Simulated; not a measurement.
Hg2+, 78 electrons, occupied as [Xe] 4f14 5d10 (the NIST ground configuration).

All-electron calculation, scalar-relativistic Kohn-Sham, revPBE, spin-polarised, spherical densities, point nucleus. Program: a radial shooting solver on a logarithmic mesh with Libxc functionals.

Energy parts (Ry):
part                       energy
total                 -39244.0599
kinetic                44068.3558
electron-nucleus      -97672.0281
Hartree                15100.0780
exchange-correlation    -740.4656

Orbitals (lengths in bohr, moments of r in powers of bohr):
| orbital | occ. | eigenvalue (Ry) | <r^2> |
|---|---|---|---|
| 1s | 2 | -6115.773 | 0.0003805 |
| 2s | 2 | -1085.046 | 0.005793 |
| 2p | 6 | -935.6202 | 0.004898 |
| 3s | 2 | -258.5552 | 0.03732 |
| 3p | 6 | -215.3939 | 0.03848 |
| 3d | 10 | -170.0546 | 0.03187 |
| 4s | 2 | -57.94723 | 0.1798 |
| 4p | 6 | -43.80079 | 0.2056 |
| 4d | 10 | -27.03365 | 0.2327 |
| 4f | 14 | -8.44683 | 0.2811 |
| 5s | 2 | -10.08964 | 0.9128 |
| 5p | 6 | -6.29821 | 1.221 |
| 5d | 10 | -2.10934 | 2.427 |
| 6s | 0 | -1.70510 | 6.388 |
| 6p | 0 | -1.08524 | 10.65 |

The highest occupied level is 5d at -28.699 eV. Summed over all electrons, <r^2> = 41.95 bohr^2, which gives a Langevin (diamagnetic) susceptibility term of -33.2 x 10^-6 cm^3/mol.

The run behind this took 0.45 s (wall time) on one thread (processor not recorded).
